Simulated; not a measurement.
The numbers below are computed, except where a source is named.
The mendelevium ion Md88+, configuration [Ne] 3s2 3p1. Level of theory: Dirac Kohn-Sham, PBEsol, spin-unpolarised, spherical densities, finite nucleus; open shells fill j = l - 1/2 first; Fermi nuclear charge, rms radius 5.89 fm (estimated from 0.836 A^(1/3) + 0.57 fm) (a radial shooting solver on a logarithmic mesh with Libxc functionals).

Normalised radial functions P(r) = r R(r) (large component), r in bohr:

```
   r/bohr * 1s1/2, o 3s1/2 (the largest magnitude, 7.35, reaches the edge; | marks zero, & curves that meet)
0.0005514                             | o      *
0.0006843                             | o       *
0.0008493                             |  o        *
 0.001054                             |  o          *
 0.001298                             |  o           *
 0.001611                             |   o            *
 0.001999                             |   o              *
 0.002461                             |   o                *
 0.003055                             |    o                 *
 0.003791                             |    o                   *
 0.004705                             |    o                    *
 0.005793                             |    o                     *
  0.00719                             |   o                      *
 0.008923                             |  o                      *
  0.01107                             |o                       *
  0.01363                             o                     *
  0.01692                          o  |                 *
    0.021                        o    |             *
  0.02607                      o      |         *
  0.03209                      o      |     *
  0.03983                       o     |  *
  0.04943                          o  |*
  0.06086                             |&
  0.07554                             *      o
  0.09375                             *          o
   0.1164                             *           o
   0.1433                             *         o
   0.1778                             *      o
   0.2207                             *  o
   0.2739                             *o
   0.3372                             &
   0.4185                             &
```

1s1/2: eigenvalue -155030 eV, 0 radial nodes, <r> = 0.0118 bohr, 90 % of the charge inside 0.0221 bohr. 3s1/2: eigenvalue -14996.7 eV, 2 radial nodes at r = 0.0131, 0.0579 bohr, <r> = 0.119 bohr, 90 % of the charge inside 0.176 bohr.

Cost: the run behind this took 0.04 s (wall time) on one thread (processor not recorded).
